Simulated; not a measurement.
Computed with an electronic-structure code on PBE0-D4/def2-TZVP structures; ΔE is electronic, products minus reactants. CCSD(T)/CBS adds triple-zeta CCSD(T) − MP2 to the extrapolated MP2 energy (def2 sets, frozen cores). This one scheme is used for every species. Functionals use def2-TZVPP. B3LYP here is the variant with VWN-RPA as its local correlation; programs differ in this. One conformer a species, not always the lowest.

Reaction (silylene formation by 1,1-elimination): `Cl[SiH2][SiH]1CC1` → `C1C[SiH2]1` + `[SiH]Cl`

```tsv
level	ΔE (eV)
B3LYP-D4	2.05
ωB97M-V	2.00
B2PLYP	2.00
r2SCAN	2.29
MP2/def2-TZVPP	2.23
CCSD(T)/def2-TZVPP	2.07
SCS-MP2/def2-QZVPP	2.13
HF/CBS(def2)	1.84
```

Q: What does CCSD(T)/CBS give? (Best estimate.)

A: Computed: +2.13 eV. The listed levels differ from it by -0.08, -0.13, -0.13, 0.16, 0.10, -0.06, 0.00, -0.29 eV.

Largest T1 diagnostic among the species: 0.013.

In def2-TZVPP, CCSD(T) changes the Hartree–Fock value by +0.22 eV (the triples alone add +0.05 eV) and MP2 changes it by +0.38 eV. The D4 term adds +0.19 eV with B3LYP and +0.11 eV with PBE0; it sums over pairs of atoms, weighted by their polarisabilities, and B3LYP, whose exchange is more repulsive, gets the larger term.

CCSD(T)/CBS has its own doubt, a few kJ/mol and more with outer-core shells, so smaller differences from it don't rank the levels.

Wall-clock times of runs on species here (3 to 12 atoms): PBE0-D4/def2-TZVPP single point (3 runs), 0.91 to 2.5 s each on 2 to 4 threads; PBE0-D4/def2-TZVP vibrational analysis (2 runs), 11 s to 1.8 min each on 2 threads. They ran on Intel Xeon 6975P-C or Intel Xeon Platinum 8175M (where recorded). Some hosts were shared, so the times are rough. The program was a development build.
